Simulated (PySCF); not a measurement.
H6Al2O2, singlet, at a GFN2-xTB geometry (such geometries of metal compounds can be far from the true shape).

PySCF was given this input:
```python
from pyscf import gto, scf, dft, solvent

mol = gto.Mole()
mol.atom = '''
    Al    1.368493    0.159609   -0.007576
    Al   -1.368493   -0.159609    0.007576
    O    -0.140822    1.207101   -0.006625
    H    -0.251663    2.157210   -0.011840
    H     2.074450    0.249450    1.355866
    H     2.061241    0.232900   -1.378761
    O     0.140822   -1.207101    0.006625
    H     0.251663   -2.157210    0.011840
    H    -2.061241   -0.232900    1.378761
    H    -2.074450   -0.249450   -1.355866
'''
mol.basis = '6-31g*'
mol.charge = 0
mol.spin = 0
mol.verbose = 4
mol.build()

mf = dft.RKS(mol)
mf.xc = 'm062x'
mf = mf.PCM()
mf.with_solvent.method = 'IEF-PCM'
mf.with_solvent.eps = 1.8819
mf.with_solvent.r_probe = 0.5
mf.kernel()
mf.analyze()
```

Q: Give the HOMO-LUMO gap at the level PySCF with M062X/6-31G*, IEF-PCM(n-hexane).

A: 9.17 eV

Q: Predict the HOMO energy from M062X/6-31G*, IEF-PCM(n-hexane).

A: -8.83 eV

Q: Predict the total energy from M062X/6-31G*, IEF-PCM(n-hexane).

A: -638.9107 Eh

Q: Give the dipole moment at the level M062X/6-31G*, IEF-PCM(n-hexane).

A: 0.00 D
